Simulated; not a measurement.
Q: All-electron atom: Lv in [Xe] 4f(5/2: 6, 7/2: 8) 5d10 5f14 6s2 6p6 6d10 7s2 7p4 (a chosen configuration; the ground configuration is not known). All-electron calculation, Dirac Kohn-Sham, PBE, spin-unpolarised, spherical densities, point nucleus; open shells fill j = l - 1/2 first. Program: a radial shooting solver on a logarithmic mesh with Libxc functionals. Some entries of the table are withheld. Estimate them.

| orbital | occ. | eigenvalue (eV) | <r^2> (bohr^2) | <1/r> (bohr^-1) |
|---|---|---|---|---|
| 1s1/2 | 2 | -213582.9 | 0.0001205 | 215.8 |
| 2s1/2 | 2 | -44241.05 | 0.001705 | 58.53 |
| 2p1/2 | 2 | -42836.60 | 0.001087 | 57.90 |
| 2p3/2 | 4 | -29386.08 | 0.002243 | 29.99 |
| 3s1/2 | 2 | -11945.38 | 0.01145 | 19.97 |
| 3p1/2 | 2 | -11338.61 | (1) | 19.71 |
| 3p3/2 | 4 | -8060.515 | (2) | 12.28 |
| 3d3/2 | 4 | -7251.424 | 0.01168 | 12.18 |
| 3d5/2 | 6 | -6725.536 | 0.01318 | 11.21 |
| 4s1/2 | 2 | -3479.327 | 0.05162 | 8.351 |
| 4p1/2 | 2 | -3195.311 | 0.05016 | 8.175 |
| 4p3/2 | 4 | -2249.838 | 0.07415 | 5.669 |
| 4d3/2 | 4 | -1852.948 | (3) | 5.502 |
| 4d5/2 | 6 | -1708.635 | (4) | 5.152 |
| 4f5/2 | 6 | (5) | 0.06467 | 4.944 |
| 4f7/2 | 8 | (6) | 0.06754 | 4.814 |
| 5s1/2 | 2 | -940.9964 | 0.1974 | (7) |
| 5p1/2 | 2 | -815.1322 | 0.2047 | 3.693 |
| 5p3/2 | 4 | -537.4043 | 0.2975 | 2.728 |
| 5d3/2 | 4 | -367.3325 | 0.3301 | 2.530 |
| 5d5/2 | 6 | -329.6076 | 0.3611 | 2.386 |
| 6s1/2 | 2 | -190.3743 | 0.7828 | 1.729 |
| 6p1/2 | 2 | -143.4618 | 0.8830 | (8) |
| 5f5/2 | 6 | (9) | 0.4661 | 2.043 |
| 5f7/2 | 8 | (10) | 0.4881 | 1.990 |
| 6p3/2 | 4 | -80.0413 | 1.375 | (11) |
| 6d3/2 | 4 | -27.7977 | 2.123 | 0.9562 |
| 6d5/2 | 6 | -22.2791 | 2.438 | 0.8877 |
| 7s1/2 | 2 | -20.5824 | 4.326 | 0.6699 |
| 7p1/2 | 2 | -9.7636 | 6.380 | 0.5492 |
| 7p3/2 | 2 | -3.5569 | 13.98 | 0.3639 |

A: 
(1) 3p1/2 <r^2> (bohr^2): 0.01001
(2) 3p3/2 <r^2> (bohr^2): 0.01604
(3) 4d3/2 <r^2> (bohr^2): 0.06991
(4) 4d5/2 <r^2> (bohr^2): 0.07651
(5) 4f5/2 eigenvalue (eV): -1189.321
(6) 4f7/2 eigenvalue (eV): -1146.368
(7) 5s1/2 <1/r> (bohr^-1): 3.831
(8) 6p1/2 <1/r> (bohr^-1): 1.605
(9) 5f5/2 eigenvalue (eV): -126.5942
(10) 5f7/2 eigenvalue (eV): -118.0845
(11) 6p3/2 <1/r> (bohr^-1): 1.195

Cost: the run behind this took 0.33 s of wall time on one thread (processor not recorded).
